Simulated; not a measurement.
Fm+, 99 electrons, occupied as [Rn] 5f12 7s1. Method: Dirac Kohn-Sham, PBE, spin-unpolarised, spherical densities, finite nucleus; open shells are shared between the two j in proportion to 2j + 1; Fermi nuclear charge, rms radius 5.89 fm (estimated from 0.836 A^(1/3) + 0.57 fm); computed with a radial shooting solver on a logarithmic mesh with Libxc functionals.

Radial electron density D(r) = 4 pi r^2 rho(r):

```
   r/bohr * D(r) (the largest magnitude, 198, reaches the edge; | marks zero)
 0.002885 |                             *
 0.003385 |                                 *
 0.003973 |                                     *
 0.004625 |                                        *
 0.005428 |                                          *
 0.006369 |                                            *
 0.007474 |                                             *
 0.008771 |                                            *
  0.01029 |                                          *
  0.01208 |                                        *
  0.01418 |                                       *
  0.01663 |                                      *
  0.01937 |                                        *
  0.02273 |                                           *
  0.02667 |                                                *
   0.0313 |                                                    *
  0.03673 |                                                      *
   0.0431 |                                                     *
  0.05058 |                                                *
  0.05935 |                                             *
  0.06965 |                                            *
  0.08108 |                                                *
  0.09515 |                                                    *
   0.1117 |                                                     *
    0.131 |                                               *
   0.1538 |                                       *
   0.1805 |                                  *
   0.2118 |                                     *
   0.2485 |                                        *
   0.2916 |                                     *
   0.3395 |                            *
   0.3984 |                   *
   0.4675 |              *
   0.5487 |             *
   0.6439 |             *
   0.7556 |           *
   0.8867 |        *
    1.041 |      *
    1.221 |    *
    1.422 |   *
    1.668 | *
    1.958 |*
    2.297 |*
    2.696 *
    3.164 *
    3.713 *
    4.357 *
    5.113 *
    5.952 *
    6.985 *
    8.197 *
    9.619 *
```

D(r) has 4 maxima, at r = 0.00747, 0.0370, 0.105, 0.255 bohr, and minima at 0.0160, 0.0653, 0.183 bohr, inside which lie 2.12, 10.78, 30.26 electrons.

Cost: the run behind this took 0.28 s of wall time on one thread (processor not recorded).
